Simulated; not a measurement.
Species: Cf0.5+. Configuration: [Hg] 5f10 6p5.5 7s2 (fractional occupations, a model configuration). All-electron calculation, Dirac Kohn-Sham, PBE, spin-unpolarised, spherical densities, finite nucleus; open shells are shared between the two j in proportion to 2j + 1; Fermi nuclear charge, rms radius 5.84 fm (estimated from 0.836 A^(1/3) + 0.57 fm). Program: a radial shooting solver on a logarithmic mesh with Libxc functionals.

Unscreened Slater integrals over Kohn-Sham orbitals (eV). Large and small components are both included.

integral           value
F0(7s1/2,7s1/2)   6.7647
F0(7s1/2,5f7/2)   8.5675
G3(7s1/2,5f7/2)  0.50523
F0(7s1/2,5f5/2)   8.5940
G3(7s1/2,5f5/2)  0.46331
F0(7s1/2,6p3/2)   8.2846
G1(7s1/2,6p3/2)   1.0230
F0(5f7/2,5f7/2)   20.762
F2(5f7/2,5f7/2)   10.107
F4(5f7/2,5f7/2)   6.5411
F6(5f7/2,5f7/2)   4.7831
F0(5f7/2,5f5/2)   21.125
F2(5f7/2,5f5/2)   10.304
F4(5f7/2,5f5/2)   6.6762
G2(5f7/2,5f5/2)   10.288
G4(5f7/2,5f5/2)   6.6680
G6(5f7/2,5f5/2)   4.8791
F0(5f7/2,6p3/2)   16.156
F2(5f7/2,6p3/2)   6.9341
G2(5f7/2,6p3/2)   4.5209
G4(5f7/2,6p3/2)   3.3117
F0(5f5/2,5f5/2)   21.505
F2(5f5/2,5f5/2)   10.521
F4(5f5/2,5f5/2)   6.8266
F0(5f5/2,6p3/2)   16.316
F2(5f5/2,6p3/2)   6.8781
G2(5f5/2,6p3/2)   4.3217
G4(5f5/2,6p3/2)   3.1916
F0(6p3/2,6p3/2)   14.229
F2(6p3/2,6p3/2)   7.7415

Cost: the run behind this took 0.19 s of wall time on one thread (processor not recorded).
